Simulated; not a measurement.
Gas-phase electronic energies from the program, PBE0-D4/def2-TZVP geometries. CBS: MP2 limit from def2 TZ/QZ plus the TZ coupled-cluster correction, frozen cores. Functionals use def2-TZVPP. Elements past krypton have def2 core potentials. For Ge, I outer-core shells are correlated without core-valence functions, which leaves a few kJ/mol of doubt a bond. Scalar relativity is left out up to krypton. Each species was taken in one conformer, which may not be the lowest. Close contacts that the SMILES don't draw, and that count in the energies: I···B 2.50 Å in `BCI`.

`B[CH2][GeH2][NH2]` + HI → `BCI` + `[NH2][GeH3]`  (substitution at a C–Ge bond)

```tsv
level	ΔE (kJ/mol)	difference from CCSD(T)/CBS
PBE-D4	23.8	-3.1
ωB97X-V	34.1	7.2
B2PLYP	28.4	1.5
PBE0	27.3	0.4
MP2/def2-TZVPP	28.9	2.0
SCS-MP2/def2-TZVPP	28.9	2.0
HF/def2-QZVPP	36.1	9.2
MP2/def2-QZVPP	25.4	-1.5
MP2/CBS(def2)	23.9	-3.0
CCSD/CBS(def2)	30.7	3.8
CCSD(T)/CBS	26.9	0
```

Largest T1 diagnostic among the species: 0.011.

In def2-TZVPP, CCSD(T) changes the Hartree–Fock value by −5.8 kJ/mol (the triples alone add −3.8 kJ/mol) and MP2 changes it by −8.8 kJ/mol. From PBE to PBE0 (25 % exact exchange), in def2-TZVPP and without D4, ΔE moves by +5.0 kJ/mol.

CCSD(T)/CBS has its own doubt, a few kJ/mol and more with outer-core shells, so smaller differences from it don't rank the levels.

Wall-clock times of runs on species here (2 to 12 atoms): PBE-D4/def2-TZVPP single point (4 runs), 0.4 to 2.7 s each on 2 to 4 threads; PBE0-D4/def2-TZVP vibrational analysis (3 runs), 3.6 to 66 s each on 2 threads. They ran on Arm Neoverse V1 or Arm Neoverse V2 (where recorded). Some hosts were shared, and the program was a development build.
